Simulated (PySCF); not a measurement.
## Core-level binding energies of BCl2(CF3)

Compound: BCl2(CF3), CBCl2F3.
Geometry (PBE0-D3(BJ)/def2-SVP, Å), atoms numbered from 1 in this order:
```xyz
7
CBCl2F3 angstrom
B      0.507    0.723    0.071
Cl     2.212    0.585    0.319
Cl    -0.269    2.255   -0.133
C     -0.388   -0.617   -0.038
F      0.172   -1.663    0.570
F     -0.533   -0.927   -1.337
F     -1.608   -0.456    0.480
```

Method: delta-SCF UKS SCAN, pcX-2 on the ionised atom, pcseg-1 elsewhere, spin-free X2C in PySCF. These are vertical core ionisation energies against the vacuum level, from separate self-consistent calculations with and without the core hole.

What binding energy does each computed site have?

```tsv
atom(s)	bonded to	level	binding energy (eV)	2p1/2 (eV)	count
B1	2 Cl and C	B 1s	199.46	–	1
Cl2/Cl3	B	Cl 2p3/2	207.47	209.12	2
Cl2/Cl3	B	Cl 1s	2830.06	–	2
C4	3 F and B	C 1s	298.27	–	1
F5/F6/F7	C	F 1s	694.26	–	3
```

Which photon energy gives electrons from C 1s of C4 a kinetic energy of 150 eV, and what is their de Broglie wavelength?

hν = 298.27 + 150 = 448.27 eV, recoil neglected; λ = 12.264 Å/√(E/eV) = 1.00 Å.

Express the binding energy of C 1s of C4 in atomic units and per mole.

298.27 eV = 10.9612 Eh = 28779 kJ/mol.

Topologically equivalent atoms share the value of their first member; where this conformer doesn't relate them by symmetry, their own values could differ. The 2p values aren't plain energy differences: one relaxed spin-free 2p hole is combined with a matrix within the shell (ground-state 2p orbital-energy differences and spin–orbit coupling). 2p3/2, the mean of its two sublevels, lies a third of the splitting below the shell's mean and 2p1/2 two thirds above it; the statistical areas are 2:1. 2p1/2 minus 2p3/2 (ligand field included): Cl 1.65 eV. Isolated species at its PBE0-D3(BJ)/def2-SVP geometry, gas phase.

On an Intel Xeon at 2.50 GHz with one thread, no GPU, shared host, this took 46 s wall and 0.44 GiB of memory at its peak.
